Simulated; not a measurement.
Pulling on the C2–H7 bond in C2H6Ge (SMILES C=[CH][GeH3]) (multiplicity 1 held, fragments rigid). Energies count from the point at 1.087 Å.
Geometry at that point (charge 0, multiplicity 1):
```xyz
9

Ge     0.668    -0.230    -0.114
C     -1.035     0.716    -0.153
C     -2.062     0.405     0.631
H      0.974    -0.847    -1.491
H      0.587    -1.344     0.945
H      1.814     0.736     0.240
H     -1.141     1.539    -0.854
H     -3.001     0.947     0.590
H     -2.012    -0.407     1.349
```

R- and RO- levels are restricted; in cc, def2 and unpolarised 6-31G sets they are followed outwards from rest. U- levels take the lowest unrestricted solution at each point, which mixes spins at long bonds. Curves can end on different states.

Frozen-core correlation. Filled d and f shells under p-block atoms count as core.

Run with an electronic-structure code (Gaussian basis) for Hartree–Fock, density functionals and correlated methods. Each number belongs to the level named beside it.

One of these levels gives 4.146 eV for the energy at R = 3.477 Å. Name it.
A. R-CCSD(T)/cc-pVDZ
B. U-MP2/cc-pVDZ
C. R-HF/cc-pVDZ
D. U-HF/cc-pVDZ

A, R-CCSD(T)/cc-pVDZ. The others give 8.066 (R-HF/cc-pVDZ), 3.730 (U-HF/cc-pVDZ), 4.964 (U-MP2/cc-pVDZ). At this length restricted CCSD(T) has broken down and falls below U-CCSD(T) in the same basis: its 4.146 eV reflects a failure of the method and is not the bond's true energy.

Doubts at one or more of the structures used: a restricted determinant that unrestricted orbitals would lower (R-HF/cc-pVDZ, R-CCSD(T)/cc-pVDZ); a spin-contaminated determinant (U-HF/cc-pVDZ, U-MP2/cc-pVDZ); other coupled-cluster roots lie near (R-CCSD(T)/cc-pVDZ); T1 above 0.05 (R-CCSD(T)/cc-pVDZ).

The program is an electronic-structure code.
